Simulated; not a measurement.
```yaml
crystal:
  periodic: [false, false, false]
  atoms:
    - {symbol: Cr, position_ang: [-0.573268, 0.623533, -0.842515]}
    - {symbol: C, position_ang: [0.762899, -0.237559, 0.936927]}
    - {symbol: O, position_ang: [1.941660, -0.834254, 0.967887]}
    - {symbol: C, position_ang: [2.036427, -2.271271, 0.923637]}
    - {symbol: C, position_ang: [0.778664, 1.194417, 0.860354]}
    - {symbol: C, position_ang: [-0.436493, 1.930071, 0.950781]}
    - {symbol: C, position_ang: [-1.683443, 1.257448, 1.015159]}
    - {symbol: C, position_ang: [-1.709828, -0.152499, 0.881485]}
    - {symbol: C, position_ang: [-0.495117, -0.905676, 0.810866]}
    - {symbol: H, position_ang: [3.112939, -2.499224, 1.006110]}
    - {symbol: H, position_ang: [1.648814, -2.656321, -0.042069]}
    - {symbol: H, position_ang: [1.491568, -2.728017, 1.774239]}
    - {symbol: H, position_ang: [1.751350, 1.703960, 0.816256]}
    - {symbol: H, position_ang: [-0.399902, 3.029436, 0.963085]}
    - {symbol: H, position_ang: [-2.622066, 1.828903, 1.056064]}
    - {symbol: H, position_ang: [-2.670862, -0.686436, 0.846389]}
    - {symbol: H, position_ang: [-0.546553, -1.998538, 0.724120]}
    - {symbol: C, position_ang: [0.768569, -0.090857, -1.930096]}
    - {symbol: O, position_ang: [1.595751, -0.540657, -2.599160]}
    - {symbol: C, position_ang: [-0.360753, 2.153956, -1.909293]}
    - {symbol: O, position_ang: [-0.219033, 3.099348, -2.554595]}
    - {symbol: C, position_ang: [-1.730152, -0.314716, -1.982293]}
    - {symbol: O, position_ang: [-2.441174, -0.905041, -2.673355]}
basis:
  gaussian: {orbitals: def2-TZVP, initial_orbitals: start.molden}
total_charge: 1
magnetization: {spin_polarized: true, initial_magnetization: 1}
hamiltonian: {xc: pbe0, dispersion: d4}
scf: {omitted_lower_state_checks: [starts]}
output: {orbitals: {seedname: orbitals}}
```

The file start.molden holds the orbitals of an earlier run on this structure, at another level or in another basis.

```sh
$ dft run in.yaml --threads 4 --pin off --events-out ev --progress --plain --max-ram 9574MiB
```

(1) Does this run fit into the memory that it is given?

## Answers

(1) No. It has 527 basis functions, and the program plans for 10 GiB where 9 GiB are given.

Time and hardware: the PBE0-D4/def2-TZVP single point behind this (23 atoms in its input) lasted 26 s of wall time on 4 threads of Arm Neoverse N1. The host was shared, so the time is rough. The program was a development build.
